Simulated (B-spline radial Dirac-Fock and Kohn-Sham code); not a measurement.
**Mt 5s: cross section and angular parameters**

System: atomic meitnerium in the configuration [Rn] 5f14 6d7 7s2 (predicted ground configuration); threshold 682.0 eV (orbital energy of the model). Model: Dirac-Hartree-Slater photoionisation with a Latter tail; cross sections with all multipoles, angular parameters from the dipole term and its interference with E2. Program: a radial B-spline solver.

For linearly polarised light dσ/dΩ = σ/(4π) [1 + β P₂(cos θ) + (δ + γ cos²θ) sin θ cos φ], with θ from the polarisation vector and φ the angle between the beam and the projection of the electron momentum on the plane normal to the polarisation.

| hν (eV) | σ (kb) | β | γ |
| --- | --- | --- | --- |
| 722 | 33.2 | -0.469 | -0.049 |
| 888 | 24.1 | -0.182 | 0.115 |
| 1000 | 20.3 | -0.011 | 0.240 |
| 1486.9 | ? | ? | ? |
| 1770 | 9.45 | 0.675 | 0.762 |
| 1780 | 9.38 | 0.680 | 0.766 |
| 2600 | 5.41 | 0.962 | 0.953 |
| 2610 | 5.38 | 0.964 | 0.954 |
| 3670 | 3.24 | 1.147 | 0.975 |
| 4000 | 2.86 | 1.191 | 0.969 |
| 5850 | 1.56 | 1.336 | 0.847 |
| 8047.8 | 0.921 | 1.426 | 0.639 |
| 9251.7 | 0.730 | 1.461 | 0.530 |
| 12900 | 0.412 | 1.533 | 0.245 |

Q: Give the values at Al Kα (taken as 1486.9 eV).

A: σ = 11.9 kb, β = 0.491, γ = 0.625.

Values without a named source are computed, but for edge energies of neutral atoms, which are taken from tables.
